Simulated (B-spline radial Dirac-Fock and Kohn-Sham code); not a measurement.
**Ionisation of each subshell: Rn⁸⁺**

System: Rn⁸⁺, 1s2 2s2 2p6 3s2 3p6 3d10 4s2 4p6 4d10 4f14 5s2 5p6 5d10; nuclear rms radius 5.6915 fm (A = 222).

The run's input, task.json:

```json
{"items": [{
  "Z": 86,
  "q": 8,
  "cfg": [[1, 0, 2], [2, 0, 2], [2, 1, 6], [3, 0, 2], [3, 1, 6], [3, 2, 10], [4, 0, 2], [4, 1, 6], [4, 2, 10], [4, 3, 14], [5, 0, 2], [5, 1, 6], [5, 2, 10]],
  "A": 222,
  "rrms": 5.6915,
  "do": ["binding"]
}]}
```

Launch: `python xray_run.py task.json out`

Calculated with a radial atomic solver, using relaxed Dirac-Fock hole states (ΔSCF) with Breit and QED corrections and a finite nucleus. Electron correlation is not included. Energies are counted from the vacuum level.

All terms are in eV, carry their sign (relaxation lowers the binding energy) and add up to the binding energy; ⟨r⟩ is the mean radius of the orbital in the initial state.

| subshell | −ε (Koopmans) | relaxation | Gaunt | retardation | self-energy | vacuum polarisation | binding energy | ⟨r⟩ (bohr) |
| --- | --- | --- | --- | --- | --- | --- | --- | --- |
| 1s | 99185.4 | -95.09 | -419.82 | 39.94 | -261.13 | 59.33 | 98508.6 | 0.015 |
| 2s | 18303.6 | -55.65 | -49.16 | 3.69 | -40.84 | 8.84 | 18170.4 | 0.062 |
| 2p1/2 | 17583.6 | -60.98 | -83.66 | 8.41 | -2.34 | 0.78 | 17445.8 | 0.051 |
| 2p3/2 | 14828.9 | -56.10 | -54.74 | 12.54 | -3.58 | -0.28 | 14726.8 | 0.060 |
| 3s | 4643.8 | -29.79 | -9.36 | 0.67 | -9.56 | 2.04 | 4597.7 | 0.162 |
| 3p1/2 | 4319.1 | -31.20 | -16.17 | 1.36 | -0.78 | 0.20 | 4272.5 | 0.153 |
| 3p3/2 | 3688.7 | -28.51 | -10.15 | 2.46 | -0.94 | -0.08 | 3651.5 | 0.170 |
| 3d3/2 | 3167.4 | -31.92 | -7.17 | 0.68 | 0.63 | -0.09 | 3129.5 | 0.148 |
| 3d5/2 | 3036.6 | -31.00 | -4.96 | 0.74 | 0.29 | -0.09 | 3001.5 | 0.153 |
| 4s | 1227.7 | -11.43 | -2.03 | 0.14 | -2.47 | 0.53 | 1212.4 | 0.356 |
| 4p1/2 | 1083.8 | -11.49 | -3.60 | 0.30 | -0.16 | 0.05 | 1068.9 | 0.356 |
| 4p3/2 | 923.2 | -10.05 | -2.03 | 0.56 | -0.20 | -0.02 | 911.4 | 0.390 |
| 4d3/2 | 690.1 | -10.12 | -1.07 | 0.08 | 0.17 | -0.03 | 679.1 | 0.391 |
| 4d5/2 | 659.9 | -9.68 | -0.57 | 0.10 | 0.09 | -0.02 | 649.8 | 0.402 |
| 4f5/2 | 353.9 | -10.06 | 0.17 | -0.08 | 0.13 | -0.02 | 344.0 | 0.403 |
| 4f7/2 | 346.6 | -9.83 | 0.39 | -0.07 | 0.11 | -0.02 | 337.2 | 0.408 |
| 5s | 330.4 | -2.35 | -0.40 | 0.02 | -0.56 | 0.12 | 327.2 | 0.776 |
| 5p1/2 | 276.1 | -2.13 | -0.67 | 0.05 | -0.03 | 0.01 | 273.3 | 0.815 |
| 5p3/2 | 242.2 | -1.68 | -0.34 | 0.11 | -0.03 | -0.01 | 240.3 | 0.889 |
| 5d3/2 | 159.9 | -1.26 | -0.10 | 0.00 | 0.03 | 0.00 | 158.6 | 1.018 |
| 5d5/2 | 155.0 | -1.14 | -0.02 | 0.01 | 0.02 | 0.00 | 153.9 | 1.048 |

For the deepest level, K (1s), the Breit terms make up -0.386 % of the binding energy, QED -0.205 % and orbital relaxation -0.097 %.

Spin-orbit splittings: 2p 2719.0 eV, 3p 621.0 eV, 3d 128.0 eV, 4p 157.4 eV, 4d 29.31 eV, 4f 6.80 eV, 5p 33.07 eV, 5d 4.67 eV.

Going to the tabulated ground configuration of the next ion removes an electron from O5 (5d5/2), computed at 153.9 eV. NIST lists 154 ± 2.2 eV as the ionisation energy of this species (theoretical), +0.09 eV from the computed value, within the stated uncertainty.
